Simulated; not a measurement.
Ionisation of the einsteinium ion Es+, [Rn] 5f11 7s1, to [Rn] 5f11 as the strength of local exchange is varied. All-electron calculation, scalar-relativistic Kohn-Sham, Slater X-alpha exchange (alpha = 2/3 is LDA exchange), no correlation, spin-polarised, spherical densities, point nucleus; open shells are filled with parallel spins first (spin-orbit coupling, left out, can overturn this in heavy ions). Program: a radial shooting solver on a logarithmic mesh with Libxc functionals.

alpha,E(Es+) (hartree),exchange (hartree),IE (eV),-e of the level emptied (eV),<r> of it (bohr)
0.589,-33743.4571,-452.8240,11.753,8.931 (7s),3.600
0.601,-33752.7723,-462.1859,11.827,9.008 (7s),3.590
0.641,-33783.8430,-493.4313,12.074,9.266 (7s),3.557
0.667,-33804.0552,-513.7728,12.236,9.436 (7s),3.536
0.766,-33881.1353,-591.4580,12.867,10.100 (7s),3.458
0.866,-33959.1831,-670.2984,13.522,10.796 (7s),3.383

NIST Atomic Spectra Database: 12.2 +/- 0.4 eV (semi-empirical). The Delta-SCF value meets it near alpha = 0.66. Open shells are spherical and high-spin; term and fine-structure splittings are not resolved. Spin-orbit splitting is averaged out at the scalar-relativistic level.

Timing: 12 timed runs behind this took 0.52 to 0.57 s of wall time each (median 0.54 s), on one thread (processor not recorded).
